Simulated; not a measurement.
CH8GeSSi, SMILES `S[SiH2][CH2][GeH3]`. Charge 0, multiplicity 1.

Z-matrix (Å, degrees):
```
Si
C 1 1.862
S 1 2.143 2 112.4
H 1 1.485 2 110.5 3 -115.1
H 1 1.488 2 110.8 3 123.6
Ge 2 1.964 1 113.8 3 48.9
H 2 1.094 1 110.2 3 -73.0
H 2 1.095 1 108.5 3 170.0
H 3 1.344 1 94.8 2 63.0
H 6 1.538 2 110.0 1 39.6
H 6 1.540 2 109.4 1 159.1
H 6 1.535 2 110.2 1 -81.1
```

(1) What are the harmonic wavenumbers in cm⁻¹ at PBE0-D4/def2-TZVP (finite differences of forces, unscaled)? (Best estimate.)

(2) Is this a minimum?

(3) Give the ideal-gas thermochemistry at 298.15 K and 1 bar (rigid rotor, harmonic oscillator; point group C1, symmetry number 1).

(4) And at 400, 500, 600, 800 and 1000 K?

Answers

(1) The program gave: 56, 106, 115, 179, 237, 460, 483, 496, 525, 593, 634, 734, 779, 794, 837, 875, 882, 890, 940, 1014, 1063, 1393, 2142, 2153, 2168, 2210, 2234, 2706, 3061, 3120.

(2) Yes, all 30 modes are real.

(3) Zero-point energy 202.6 kJ/mol; H(298) − E = 226.2 kJ/mol; entropy 376.5 J/(mol·K), of which translation 171.6, rotation 119.1, vibration 85.9; G(298) − E = 114.0 kJ/mol. Modes under 100 cm⁻¹ are hindered rotations or soft bends, so the harmonic entropy is rough.

(4) 
```tsv
T (K)	H − E (kJ/mol)	S (J/mol/K)	G − E (kJ/mol)
400	240.4	417.3	73.5
500	256.6	453.4	29.9
600	274.6	486.0	-17.1
800	314.4	543.2	-120.1
1000	358.2	592.0	-233.8
```

Wall-clock times of runs on this molecule (12 atoms): PBE0-D4/def2-TZVP relaxation, 24 s; PBE0-D4/def2-TZVP vibrational analysis, 2.8 min. They ran on 4 threads of Intel Xeon Platinum 8581C. The hosts were shared with other jobs. The program was a development build.
